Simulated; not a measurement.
The berkelium ion Bk77+, 20 electrons, occupied as [Ar] 3d2.

Method: Dirac Kohn-Sham, exchange-only PBE, spin-unpolarised, spherical densities, finite nucleus; open shells fill j = l - 1/2 first; Fermi nuclear charge, rms radius 5.82 fm (estimated from 0.836 A^(1/3) + 0.57 fm); computed with a radial shooting solver on a logarithmic mesh with Libxc functionals.

Energy parts (Ry):
| part | energy |
|---|---|
| total | -50032.4718 |
| kinetic | 66202.3724 |
| electron-nucleus | -120624.5335 |
| Hartree | 4947.1234 |
| exchange | -557.4341 |

Orbitals (lengths in bohr, moments of r in powers of bohr; r(90%) holds 90 % of the orbital's charge):
| orbital | occ. | eigenvalue (Ry) | <r^2> | r(90%) | <1/r> | small-component weight |
|---|---|---|---|---|---|---|
| 1s1/2 | 2 | -10169.25 | 0.0002248 | 0.0235 | 135.1 | 1.44e-01 |
| 2s1/2 | 2 | -2321.785 | 0.003238 | 0.0821 | 34.81 | 3.47e-02 |
| 2p1/2 | 2 | -2265.858 | 0.002198 | 0.0707 | 34.78 | 3.49e-02 |
| 2p3/2 | 4 | -1893.974 | 0.003317 | 0.0848 | 24.41 | 2.90e-02 |
| 3s1/2 | 2 | -898.3863 | 0.01931 | 0.191 | 13.30 | 1.32e-02 |
| 3p1/2 | 2 | -876.2090 | 0.01702 | 0.182 | 13.21 | 1.32e-02 |
| 3p3/2 | 4 | -778.4340 | 0.02183 | 0.204 | 10.39 | 1.16e-02 |
| 3d3/2 | 2 | -748.8239 | 0.01578 | 0.179 | 10.24 | 1.13e-02 |
| 3d5/2 | 0 | -728.4723 | 0.01702 | 0.185 | 9.706 | 1.09e-02 |

The highest occupied level is 3d3/2 at -10188.3 eV. The density falls to 0.001 e/bohr^3 at r = 0.45 bohr. Summed over all electrons, <r^2> = 0.2161 bohr^2, which gives a Langevin (diamagnetic) susceptibility term of -0.171 x 10^-6 cm^3/mol. For comparison, the ionisation energy in NIST's Atomic Spectra Database is 10280 eV (theoretical). In exact Kohn-Sham theory the highest level is minus the ionisation energy, but local and semilocal functionals leave it too shallow, through self-interaction and a potential that decays too fast; potentials with the right tail come closer. The electron density at the nucleus is 9.379e+06 e/bohr^3.

Beside tabulated values, note that spin-unpolarised runs miss the spin-polarisation part of the exchange energy of open shells.

The calculation behind this took 0.06 s (wall time) on one thread (processor not recorded).
